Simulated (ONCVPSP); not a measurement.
## Pseudopotential generation for gold (Au): ONCV, LDA (Perdew-Wang 92), fully relativistic.

* Element: Au
* Generator: ONCVPSP 4.0.1
* Type: optimised norm-conserving Vanderbilt (ONCV)
* Functional: LDA (Perdew-Wang 92)
* Relativity: fully relativistic
* Frozen core: [Xe] 4f14
* Valence charge: 11
* Reference configuration: 5d10 6s1
* Partial waves: 6s: rc 2.55 bohr, ncon 5, nbas 9, qcut 2.6 1/bohr, 1 projector; p scattering state at 0.21 Ha: rc 2.50 bohr, ncon 4, nbas 8, qcut 3.2 1/bohr, 2 projectors, debl 3.6 Ha; 5d: rc 2.20 bohr, ncon 5, nbas 10, qcut 5.8 1/bohr, 1 projector
* Local potential: polynomial inside 1.95 bohr (lpopt 5, dvloc0 0 Ha)
* Core correction: Teter function, fcfact 5.75, rcfact 1.4

Open shells are filled in proportion to 2j + 1.

In the p channel the program set the typed energies aside and used 0.050, 3.650 Ha (j = l + 1/2; the other j can differ).

All-electron outer shells of the reference configuration (LDA (PZ), scalar-relativistic, ld1.x):

```json
{"shell": "5p", "level (eV)": "-60.06", "outermost node (bohr)": "0.52", "outermost maximum (bohr)": "0.96"}
{"shell": "5d", "level (eV)": "-7.12", "outermost node (bohr)": "0.56", "outermost maximum (bohr)": "1.21"}
{"shell": "6s", "level (eV)": "-6.09", "outermost node (bohr)": "1.11", "outermost maximum (bohr)": "2.32"}
```

Problem. Estimate the cutoffs (Ha) at which the residual kinetic energy of the hardest occupied pseudo-wave falls to 1 and 0.1 mHa per electron.

Solution. 16 Ha and 35 Ha.

Problem. Does the potential have ghost states?

Solution. Ghosts flagged at negative energy: s at -15.6 eV; GHOST(+) flagged for p3/2 at 104.5 eV, p1/2 at 120.2 eV. A true bound ghost makes a file unfit for plane-wave use.

Problem. Which valence shell sets the plane-wave cutoff?

Solution. 5d: 16 Ha for 1 mHa per electron, against 9 Ha for 6s.

Its largest configuration-test error is -4.2 meV (5d10 6s0). 2 of 4 tests not solved or not reliable.

The ONCVPSP run behind this took 5.4 s of wall time on one thread (processor not recorded).
